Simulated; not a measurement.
Reactions of CH3Cl2FSSi, SMILES `CS[Si](F)(Cl)Cl`.

Isolated molecules relaxed with PBE0-D4/def2-TZVP; ΔE leaves out vibrations. CCSD(T)/CBS adds triple-zeta CCSD(T) − MP2 to the extrapolated MP2 energy (def2 sets, frozen cores). This one scheme is used for every species, atoms too. Functionals use def2-TZVPP. B3LYP here is the variant with VWN-RPA as its local correlation; programs differ in this. Open shells (•) are unrestricted, without spin–orbit coupling. Spin–orbit coupling would lower the free atoms: a little for C, Cl, F, S, Si. For Ge outer-core shells are correlated without core-valence functions, so the limit isn't a true one: a few kJ/mol of doubt a bond, and 10 to 20 or more in all where bonds break to atoms. Scalar relativity is left out up to krypton. One conformer a species, not always the lowest.

| reaction | B3LYP-D4 (kcal/mol) | ωB97M-V (kcal/mol) | ωB97X-V (kcal/mol) | CCSD(T)/CBS(def2) (kcal/mol) |
| --- | --- | --- | --- | --- |
| `CS[Si](F)(Cl)Cl` → Cl• + `CS[Si](F)Cl`• | 109.8 | 117.2 | 115.6 | 116.3 |
| `CS[Si](F)(Cl)Cl` + `OC#C[SiH3]` → `COC#C[SiH3]` + `F[Si](S)(Cl)Cl` | 6.8 | 7.5 | 6.8 | 7.8 |
| `CS[Si](F)(Cl)Cl` + H₂ → `CS[SiH](Cl)Cl` + H–F | 29.4 | 29.6 | 29.1 | 28.2 |
| `CS[Si](F)(Cl)Cl` + `[OH][GeH3]` → `F[Si](Cl)(Cl)[O][GeH3]` + CH₃SH | -17.6 | -17.5 | -17.6 | -17.7 |
| `CS[Si](F)(Cl)Cl` + H–F → `F[Si](F)(Cl)Cl` + CH₃SH | -18.8 | -19.5 | -19.7 | -18.4 |
| `CS[Si](F)(Cl)Cl` + H₂ → `CS[SiH](F)Cl` + HCl | 18.7 | 19.1 | 18.2 | 18.6 |
| `CS[Si](F)(Cl)Cl` + `CC(=N)BO` → `C/N=C(\C)BO` + `F[Si](S)(Cl)Cl` | 3.7 | 3.7 | 3.5 | 3.9 |
| `CS[Si](F)(Cl)Cl` → C• + 2 Cl• + F• + 3 H• + S• + Si• | 783.5 | 797.6 | 796.4 | 794.0 |
| `CS[Si](F)(Cl)Cl` + `N[SiH2]F` → `F[SiH2]N[Si](F)(Cl)Cl` + CH₃SH | -2.1 | -2.2 | -2.3 | -2.3 |
| `CS[Si](F)(Cl)Cl` → `[CH2]` (triplet) + `F[Si](S)(Cl)Cl` | 101.2 | 102.9 | 104.9 | 102.4 |

Largest T1 diagnostic: 0.013, for `OC#C[SiH3]`.

Wall-clock times of runs on species here (2 to 14 atoms): PBE0-D4/def2-TZVPP single point (19 runs), 0.05 to 14 s each on 2 to 4 threads, plus one NVIDIA H100 GPU for one of the runs; PBE0-D4/def2-TZVP vibrational analysis (17 runs), 0.15 s to 8.4 min each on 2 to 4 threads, plus one NVIDIA H100 GPU for 3 of the runs. They ran on various AMD EPYC, Arm Neoverse and Intel Xeon processors (where recorded). Some hosts and some GPUs were shared with other jobs. The program was a development build.
